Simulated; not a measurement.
The numbers below are computed, except where a source is named.
Am51+, 44 electrons, occupied as [Kr] 4d8 (the NIST ground configuration).

Level of theory: non-relativistic Kohn-Sham, LDA (Slater exchange, Perdew-Wang correlation), spin-unpolarised, spherical densities, point nucleus; relativity is left out, which matters for an element this heavy (a radial shooting solver on a logarithmic mesh with Libxc functionals).

Energy parts (hartree):
total: -25861.0307
kinetic: 25856.7080
electron-nucleus: -56887.3638
Hartree: 5511.2881
exchange-correlation: -341.6630

Orbitals (lengths in bohr, moments of r in powers of bohr; r(max) is where P^2 peaks):
orbital  occ.  eigenvalue (hartree)      <r^2>   r(max)
1s          2             -4036.805  0.0003386  0.01057
2s          2             -781.4399   0.005182  0.05715
2p          6             -759.9829   0.003800  0.04420
3s          2             -265.4540    0.03032   0.1533
3p          6             -255.1958    0.02755   0.1435
3d         10             -236.1749    0.02072   0.1116
4s          2             -123.5582     0.1162   0.3177
4p          6             -118.8086     0.1137   0.3122
4d          8             -110.2502     0.1057   0.2950
5s          0             -71.25178     0.3313   0.5621
5p          0             -68.90582     0.3332   0.5628

The highest occupied level is 4d at -3000.1 eV. Summed over all electrons, <r^2> = 2.227 bohr^2, which gives a Langevin (diamagnetic) susceptibility term of -1.76 x 10^-6 cm^3/mol. The electron density at the nucleus is 6.189e+05 e/bohr^3. The density falls to 0.001 e/bohr^3 at r = 0.87 bohr. Virial ratio -V/T = 2.00017.

Cost: the run behind this took 0.07 s of wall time on one thread (processor not recorded).
